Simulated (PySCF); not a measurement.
Ranking problems on computed properties.

All species are isolated and taken at one optimised geometry, non-relativistic unless stated; the electronic structure was computed with PySCF and density fitting.

Dipoles, sizes and rotational constants follow the conformer. The torsions of the flexible species, by atom-mapped SMILES:
- `[CH2:1]=[CH:2][C@H:3]([CH3:4])[CH2:5]/[CH:6]=[C:7](\[F:8])[N:9]=[CH2:10]`: C1–C2–C3–C4 -121°, C2–C3–C5–C6 -64°, C3–C5–C6–C7 -121°, C6–C7–N9–C10 -179°
- `[CH3:1][CH2:2][c:3]1[cH:4][cH:5][cH:6][cH:7][c:8]1[C:9]([F:10])([F:11])[F:12]`: C1–C2–C3–C4 -81°, C7–C8–C9–F10 4°
- `[CH3:1][O:2][CH:3]([CH2:4][S:5](=[O:6])(=[O:7])[Cl:8])[O:9][CH3:10]`: C1–O2–C3–C4 -82°, O2–C3–C4–S5 -175°, C3–C4–S5–O6 -161°, O2–C3–O9–C10 -72°
- `[CH3:1][P:2]([CH:3]1[CH2:4][CH2:5][CH2:6]1)[C:7]([F:8])([F:9])[F:10]`: C1–P2–C3–C4 84°, C1–P2–C7–F8 53°
- `[CH3:1][CH2:2][CH2:3][C@H:4]1[CH2:5][O:6][C:7]1=[O:8]`: C1–C2–C3–C4 180°, C2–C3–C4–C5 77°
- `[CH3:1][C:2]#[C:3][CH2:4][SiH2:5][O:6][CH2:7][CH2:8][CH3:9]`: C3–C4–Si5–O6 180°, C4–Si5–O6–C7 180°, Si5–O6–C7–C8 180°, O6–C7–C8–C9 180°
- `[CH2:1]=[C:2]([CH3:3])[CH2:4][O:5][C:6]([CH3:7])=[O:8]`: C1–C2–C4–O5 127°, C2–C4–O5–C6 -86°, C4–O5–C6–C7 180°
- `[CH2:1]=[CH:2][C@@:3]1([O:4][CH2:5][CH3:6])[SiH2:7][C@@H:8]1[CH3:9]`: C1–C2–C3–O4 176°, C2–C3–O4–C5 71°, C3–O4–C5–C6 169°
- `[CH3:1][CH2:2][CH:3]1[CH2:4][P:5]([C:6]([F:7])([F:8])[F:9])[CH2:10]1`: C1–C2–C3–C4 179°, C4–P5–C6–F7 -158°
- `[CH3:1][S:2][CH2:3][PH+:4]([CH3:5])[CH3:6]`: C1–S2–C3–P4 158°, S2–C3–P4–C5 -66°
- `[CH3:1][O:2][SiH2:3]/[CH:4]=[CH:5]\[SiH2:6][NH2:7]`: C1–O2–Si3–C4 -57°, O2–Si3–C4–C5 -43°, C4–C5–Si6–N7 -177°, H–N7–Si6–C5 49°, H–N7–Si6–C5 -175°
- `[CH2:1]=[C:2]([CH3:3])[SiH2:4][NH:5][SiH2:6][OH:7]`: C1–C2–Si4–N5 -17°, C2–Si4–N5–Si6 169°, Si4–N5–Si6–O7 27°, H–O7–Si6–N5 46°
- `[CH3:1][O:2][SiH2:3]/[CH:4]=[CH:5]/[SiH2:6][NH2:7]`: C1–O2–Si3–C4 -57°, O2–Si3–C4–C5 155°, C4–C5–Si6–N7 160°, H–N7–Si6–C5 -47°, H–N7–Si6–C5 175°

The conformers of `C[SiH2]NC(CN)CN` and `C#C[SiH2][C@@]1(Cl)[C@@H]2C[SiH2][C@H]1C2` aren't listed.

Question: Rank by HOMO–LUMO gap, lowest first (PBE0/pcSseg-1 at GFN2-xTB geometries).
A. `C=C[C@H](C)C/C=C(\F)N=C`
B. `CC#CC[SiH2]OCCC`
C. `CCC1=CC=CC=C1C(F)(F)F`
D. `CP(C1CCC1)C(F)(F)F`
E. `C[SiH2]NC(CN)CN`
F. `CCC[C@H]1COC1=O`
G. `COC(CS(=O)(=O)Cl)OC`

Answer: A (5.59 eV), C (6.63 eV), G (6.91 eV), E (7.52 eV), B (7.69 eV), D (7.85 eV), F (8.21 eV).

By how much do the two ends of that ranking differ?

By 2.62 eV, between `CCC[C@H]1COC1=O` and `C=C[C@H](C)C/C=C(\F)N=C`.

Question: Rank by dipole moment, highest first (PBE0/pcSseg-1 at GFN2-xTB geometries).
A. `CCCO[SiH2]CC#CC`
B. `CCC[C@H]1COC1=O`
C. `CP(C1CCC1)C(F)(F)F`
D. `C=C(C)COC(C)=O`

Answer: B (4.52 D), C (2.65 D), D (1.99 D), A (0.89 D).

Question: Rank by HOMO energy, lowest first (PBE0/pcSseg-1 at GFN2-xTB geometries).
A. `CCC[C@H]1COC1=O`
B. `CP(C1CCC1)C(F)(F)F`
C. `O=S(Cl)(=O)CC(OC)OC`
D. `[C@]1(Cl)([C@H]2C[C@@H]1[SiH2]C2)[SiH2]C#C`
E. `C[SiH2]NC(CN)CN`
F. `[SiH2]1[C@]([C@H]1C)(OCC)C=C`
G. `CCC1CP(C(F)(F)F)C1`

Answer: C (-8.18 eV), A (-7.96 eV), D (-7.65 eV), B (-7.45 eV), G (-7.27 eV), E (-6.38 eV), F (-6.02 eV).

Question: Rank by electronic spatial extent ⟨r²⟩ about the centre of nuclear charge, lowest first (B3LYP/def2-SVPD at GFN2-xTB geometries).
A. `C=C(C)[SiH2]N[SiH2]O`
B. `CSC[PH+](C)C`
C. `CO[SiH2]/C=C/[SiH2]N`
D. `CO[SiH2]/C=C\[SiH2]N`

Answer: B (1129 bohr²), D (1475 bohr²), A (1690 bohr²), C (2103 bohr²).

Question: Rank by smallest rotational constant, highest first (GFN2-xTB).
A. `O(CC(C)=C)C(C)=O`
B. `CCC1CP(C(F)(F)F)C1`
C. `C(C)CO[SiH2]CC#CC`
D. `C=C[C@@]1(OCC)[SiH2][C@@H]1C`
E. `C=C[C@H](C)C/C=C(\F)N=C`
F. `CP(C1CCC1)C(F)(F)F`
G. `CCC[C@H]1COC1=O`

Answer: A (1.139 GHz), G (0.927 GHz), D (0.864 GHz), F (0.664 GHz), B (0.613 GHz), E (0.529 GHz), C (0.347 GHz).

Give the two extremes of that set in cm⁻¹.

`CC#CC[SiH2]OCCC`: 0.0116 cm⁻¹; `C=C(C)COC(C)=O`: 0.0380 cm⁻¹.

Wall time of the runs: PBE0/pcSseg-1 NMR shielding (11 runs, 18 to 23 atoms), 23 s to 3 min each; TDDFT B3LYP/def2-SVPD (4 runs, 18 atoms), 24 to 99 s each. They ran on one thread of various AMD EPYC, Arm Neoverse and Intel Xeon processors (where recorded). Each time covers all that its run computed. Some hosts were shared with other jobs.
